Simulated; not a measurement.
Reaction (substitution at a C–C bond): `CC1(C)BN1` + `N[SiH](S)Cl` → `CN[SiH](S)Cl` + `CC1BN1`

Isolated molecules relaxed with PBE0-D4/def2-TZVP; ΔE leaves out vibrations. CCSD(T)/CBS adds triple-zeta CCSD(T) − MP2 to the extrapolated MP2 energy (def2 sets, frozen cores). DFT in def2-TZVPP. One conformer a species, not always the lowest.

`CC1(C)BN1`:

Cartesian coordinates in Å:
```
C 1.067 0.436 0.883
C 0.050 -0.045 -0.124
C -1.074 -0.845 0.490
B 0.380 -0.127 -1.654
N -0.329 0.910 -1.176
H 1.858 1.018 0.407
H 1.533 -0.412 1.393
H 0.601 1.062 1.654
H -0.683 -1.737 0.988
H -1.794 -1.169 -0.264
H -1.613 -0.261 1.247
H 0.845 -0.605 -2.633
H -0.839 1.775 -1.213
```

`N[SiH](S)Cl`:

```xyz
8

N     0.389   -0.959   -0.972
Si   -0.150   -0.103    0.387
S     1.083    1.622    0.497
Cl   -2.120    0.528    0.348
H     0.200   -1.943   -1.068
H     0.505   -0.504   -1.863
H    -0.064   -1.008    1.551
H     0.157    2.368    1.121
```

`CN[SiH](S)Cl`:

```xyz
11

C     0.221    1.009    1.277
N    -0.429   -0.200    0.813
Si   -0.230   -0.922   -0.704
S    -0.677    0.556   -2.166
Cl    1.676   -1.621   -1.114
H     1.127    0.803    1.857
H     0.506    1.620    0.418
H    -0.458    1.605    1.892
H    -0.781   -0.788    1.552
H    -1.110   -2.108   -0.737
H     0.155    0.047   -3.088
```

`CC1BN1`:

Cartesian coordinates in Å:
```
C 0.536 0.686 0.937
C 0.000 0.320 -0.423
B -1.226 -0.623 -0.652
N 0.021 -1.091 -0.827
H 1.632 0.699 0.957
H 0.192 1.683 1.224
H 0.195 -0.018 1.700
H 0.292 1.021 -1.208
H -2.374 -0.910 -0.677
H 0.733 -1.768 -1.032
```

Is it downhill or uphill in electronic energy at CCSD(T)/CBS, and by how much? (An estimate is asked.)

The calculation gave: Uphill: ΔE = +48.2 kJ/mol.

What do these levels give: PBE0, CCSD/def2-TZVPP, CCSD(T)/def2-TZVPP, HF/def2-QZVPP, MP2/def2-QZVPP, SCS-MP2/def2-QZVPP? (Estimate.)

The program gave: PBE0 45.1, CCSD/def2-TZVPP 46.1, CCSD(T)/def2-TZVPP 46.9, HF/def2-QZVPP 41.1, MP2/def2-QZVPP 51.0, SCS-MP2/def2-QZVPP 47.3 kJ/mol.

Largest T1 diagnostic among the species: 0.013.

In def2-TZVPP, CCSD(T) changes the Hartree–Fock value by +5.7 kJ/mol (the triples alone add +0.8 kJ/mol) and MP2 changes it by +9.1 kJ/mol.

Wall-clock times of runs on species here (8 to 13 atoms): PBE0-D4/def2-TZVPP single point (4 runs), 2.1 to 4.2 s each on 2 to 4 threads; MP2/def2-QZVPP single point (4 runs), 20 to 26 s each on 2 to 4 threads; PBE0-D4/def2-TZVP relaxation (4 runs), 15 to 45 s each on 2 to 4 threads; CCSD(T)/def2-TZVPP single point (4 runs), 71 s to 3.5 min each on 2 to 4 threads; PBE0-D4/def2-TZVP vibrational analysis (2 runs), 2 to 2.2 min each on 2 threads. They ran on various Arm Neoverse and Intel Xeon processors. The hosts were shared with other jobs. The program was a development build.
